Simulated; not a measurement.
Cost and result up the ladder for cis-OsMe2(PF3)4 (C₂H₆F₁₂OsP₄) (25 atoms). Charge 0, multiplicity 1. Geometry: r2SCAN-D4/def2-SVP.

```xyz
25

C     1.9778   -0.7593   -0.1953
C    -0.8993   -1.9224   -0.1476
F    -2.7575    1.8718   -0.8848
F    -2.5463    1.7763    1.5037
F    -3.3763   -0.1161    0.2963
F     0.7970    2.9969    1.5067
F     0.5059    3.3039   -0.8554
F     2.5033    2.2880   -0.0147
F    -1.4088    0.0182   -3.0402
F     0.5266   -1.3706   -2.8295
F     0.7970    0.9888   -3.1112
F    -0.9832   -0.5266    3.1689
F     1.2737    0.3173    3.0821
F     0.7996   -1.9280    2.4086
Os   -0.0535    0.1332    0.0166
P    -2.1576    0.9039    0.2287
P     0.9282    2.1533    0.1621
P    -0.0464   -0.0246   -2.2280
P     0.2442   -0.4673    2.1646
H     2.6240   -0.5437    0.6701
H     2.5163   -0.3638   -1.0707
H     1.8945   -1.8501   -0.3028
H    -1.4841   -2.2032    0.7422
H    -0.0848   -2.6501   -0.2715
H    -1.5904   -2.0260   -0.9990
```

The program on 2 threads of AMD EPYC 7R13 on a shared host and a share (18 GiB) of an NVIDIA H100 80GB HBM3. Times are rough, and most runs start from the orbitals of an earlier one. PBE0-D4/def2-TZVP serves as the yardstick here, not as an exact answer. Differences are given only for rows in sets of like size (and for xTB, whose basis is part of the method), since another set adds its own error. Binding counts from free atoms at the same level (C triplet, F doublet, Os quintet, P quartet, H doublet; other spins of the atoms weren't run), without zero-point energy or a counterpoise term.

In the def2 sets Os takes a core potential; there is no spin–orbit coupling. B3LYP takes the VWN-RPA correlation. Correlated methods freeze 34 core orbitals; core or outer-core shells of Os are correlated, in sets that lack core-valence functions. The rows differ in basis, and correlated rows in double-zeta sets carry the largest basis error. Single mean-field runs in def2-TZVP are fitted with def2-universal-jkfit. No other spin state of charge 0 was run.

Correlated methods converge slowly with the basis, most of all in double-zeta sets.

```
                         level  functions  wall time  binding energy per atom (eV)  difference from PBE0-D4/def2-TZVP (eV)
               PBE-D4/def2-SVP        330      3.1 s                          4.19                                       –
              PBE0-D4/def2-SVP        330        6 s                          3.97                                       –
                  MP2/def2-SVP        330        7 s                          3.86                                       –
           r2SCAN-D4/def2-TZVP        658        8 s                          4.13                                    0.05
            B3LYP-D4/def2-TZVP        658      8.5 s                          4.06                                   -0.02
PBE-D4/def2-TZVP (with forces)        658        9 s                          4.26                                    0.18
             PBE0-D4/def2-TZVP        658       11 s                          4.08                                    0.00
```
